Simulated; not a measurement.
All-electron atom: the bohrium ion Bh3+ in [Rn] 5f14 6d4.

Method: Dirac Kohn-Sham, LB94 model potential, spin-unpolarised, spherical densities, finite nucleus; open shells fill j = l - 1/2 first; Fermi nuclear charge, rms radius 5.97 fm (estimated from 0.836 A^(1/3) + 0.57 fm); computed with a radial shooting solver on a logarithmic mesh with Libxc functionals.

Energy parts (hartree):
| part | energy |
|---|---|
| kinetic | 57026.1276 |
| electron-nucleus | -113242.2381 |
| Hartree | 15066.3845 |
(The LB94 potential has no energy functional, so no total or exchange-correlation energy is given.)

Orbitals (lengths in bohr, moments of r in powers of bohr; <r^-3> diverges for s and p1/2; r(90%) holds 90 % of the orbital's charge):
orbital  occ.  eigenvalue (hartree)  r(90%)  <r^-3>  small-component weight
1s1/2       2             -6239.363  0.0202       -                1.84e-01
2s1/2       2             -1241.853  0.0705       -                4.48e-02
2p1/2       2             -1208.184  0.0598       -                4.53e-02
2p3/2       4             -897.6231  0.0765   62430                3.53e-02
3s1/2       2             -329.3215   0.172       -                1.57e-02
3p1/2       2             -312.8758   0.164       -                1.57e-02
3p3/2       4             -238.6516   0.194   16580                1.28e-02
3d3/2       4             -212.4867   0.172    2998                1.27e-02
3d5/2       6             -199.0876   0.180    2073                1.20e-02
4s1/2       2             -92.35635   0.356       -                5.99e-03
4p1/2       2             -84.42538   0.355       -                5.93e-03
4p3/2       4             -63.76294   0.411    4720                4.78e-03
4d3/2       4             -51.20961   0.410   829.9                4.56e-03
4d5/2       6             -47.71255   0.425   554.2                4.32e-03
4f5/2       6             -31.22286   0.410   148.8                3.98e-03
4f7/2       8             -30.21103   0.418   135.9                3.88e-03
5s1/2       2             -23.57509   0.699       -                2.23e-03
5p1/2       2             -20.13133   0.719       -                2.13e-03
5p3/2       4             -14.37940   0.839    1293                1.64e-03
5d3/2       4              -9.32546   0.917   201.1                1.41e-03
5d5/2       6              -8.50031   0.956   130.6                1.30e-03
6s1/2       2              -4.90350    1.48       -                6.02e-04
6p1/2       2              -3.75388    1.62       -                5.12e-04
5f5/2       6              -2.71886    1.26   23.28                8.61e-04
6p3/2       4              -2.69419    1.98   221.5                3.43e-04
5f7/2       8              -2.56708    1.29   20.71                8.22e-04
6d3/2       4              -1.43248    2.70   20.44                1.87e-04
6d5/2       0              -1.35114    2.84   12.69                1.67e-04

The highest occupied level is 6d3/2 at -38.980 eV. The electron density at the nucleus is 2.249e+07 e/bohr^3. For comparison, the ionisation energy in NIST's Atomic Spectra Database is 37.3 eV (semi-empirical). In exact Kohn-Sham theory the highest level is minus the ionisation energy, but local and semilocal functionals leave it too shallow, through self-interaction and a potential that decays too fast; potentials with the right tail come closer.

Beside tabulated values, note that spin-unpolarised runs miss the spin-polarisation part of the exchange energy of open shells.

Cost: the calculation behind this took 0.15 s (wall time) on one thread (processor not recorded).
